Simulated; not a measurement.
Reaction (substitution at a C–C bond): `BCBCC` + `CS[SiH](O)F` → `CO[SiH](F)SC` + `BCBC`

Calculated with an electronic-structure code (gas phase, PBE0-D4/def2-TZVP geometries, no zero-point term in ΔE). CBS: MP2 limit from def2 TZ/QZ plus the TZ coupled-cluster correction, frozen cores. DFT in def2-TZVPP. One conformer a species, not always the lowest.

`BCBCC`:

```xyz
15

B    -1.647    0.543    1.909
C    -0.249   -0.081    1.699
B     0.281    0.370    0.296
C     0.615   -0.655   -0.829
C     0.779   -0.113   -2.243
H    -2.637   -0.131    1.909
H    -1.762    1.728    2.039
H    -0.203   -1.161    1.846
H     0.423    0.454    2.390
H     0.466    1.544    0.112
H    -0.089   -1.496   -0.801
H     1.566   -1.105   -0.490
H     1.518    0.691   -2.273
H     1.098   -0.887   -2.946
H    -0.161    0.301   -2.617
```

`CS[SiH](O)F`:

```xyz
10

C     0.986    1.083    1.083
S     1.154   -0.474    0.156
Si   -0.835   -0.706   -0.511
O    -0.879   -1.856   -1.658
F    -1.334    0.706   -1.069
H     1.979    1.326    1.459
H     0.310    0.964    1.929
H     0.640    1.884    0.434
H    -1.800   -1.095    0.532
H    -0.221   -1.832   -2.355
```

`CO[SiH](F)SC`:

```xyz
13

C    -0.350    2.525   -0.003
O    -1.178    1.431    0.339
Si   -0.737   -0.113    0.529
F     0.261   -0.293    1.767
S     0.265   -0.776   -1.210
C     0.923   -2.350   -0.579
H    -0.990    3.331   -0.364
H     0.201    2.876    0.874
H     0.363    2.260   -0.788
H    -1.950   -0.881    0.862
H     1.470   -2.809   -1.402
H     1.603   -2.180    0.254
H     0.119   -3.020   -0.277
```

`BCBC`:

Z-matrix (Å, degrees):
```
C
B 1 1.568
B 1 1.548 2 107.0
H 1 1.100 2 104.6 3 112.6
H 1 1.090 2 112.7 3 -125.4
C 2 1.557 1 123.0 3 -73.4
H 2 1.202 1 118.7 3 105.6
H 3 1.198 1 120.1 2 70.4
H 3 1.197 1 121.4 2 -107.5
H 6 1.092 2 115.5 1 -0.0
H 6 1.097 2 109.7 1 123.1
H 6 1.097 2 109.3 1 -123.0
```

```json
{"level": "r2SCAN-D4", "ΔE (kJ/mol)": "43.9"}
{"level": "PBE0-D4", "ΔE (kJ/mol)": "45.7"}
{"level": "ωB97X-V", "ΔE (kJ/mol)": "41.5"}
{"level": "CCSD/def2-TZVPP", "ΔE (kJ/mol)": "45.2"}
{"level": "CCSD(T)/def2-TZVPP", "ΔE (kJ/mol)": "45.4"}
{"level": "HF/def2-QZVPP", "ΔE (kJ/mol)": "37.3"}
{"level": "HF/CBS(def2)", "ΔE (kJ/mol)": "37.3"}
{"level": "CCSD/CBS(def2)", "ΔE (kJ/mol)": "47.1"}
```

Question: What does CCSD(T)/CBS give? (Best estimate.)

Answer: Computed: +47.3 kJ/mol. The listed levels differ from it by -3.4, -1.6, -5.8, -2.1, -1.9, -10.0, -10.0, -0.2 kJ/mol.

Largest T1 diagnostic among the species: 0.011.

In def2-TZVPP, CCSD(T) changes the Hartree–Fock value by +7.9 kJ/mol (the triples alone add +0.2 kJ/mol) and MP2 changes it by +12.1 kJ/mol.

CCSD(T)/CBS has its own doubt, a few kJ/mol and more with outer-core shells, so smaller differences from it don't rank the levels.

Wall-clock times of runs on species here (10 to 15 atoms): PBE0-D4/def2-TZVPP single point (4 runs), 2.9 to 4 s each on 2 to 4 threads, plus one NVIDIA H100 GPU for one of the runs; r2SCAN-D4/def2-TZVPP single point (4 runs), 3.4 to 7 s each on 2 to 4 threads, plus one NVIDIA H100 GPU for one of the runs; wB97X-V/def2-TZVPP single point (4 runs), 7.5 to 12 s each on 2 to 4 threads, plus one NVIDIA H100 GPU for one of the runs; PBE0-D4/def2-TZVP relaxation (4 runs), 32 to 87 s each on 2 to 4 threads, plus one NVIDIA H100 GPU for one of the runs; PBE0-D4/def2-TZVP vibrational analysis, 3.3 min on 2 threads; CCSD(T)/def2-TZVPP single point (4 runs), 13 s to 13 min each on 2 to 4 threads, plus one NVIDIA H100 GPU for one of the runs. They ran on AMD EPYC 7R13 or Arm Neoverse V1. The hosts and some GPUs were shared with other jobs. The program was a development build.
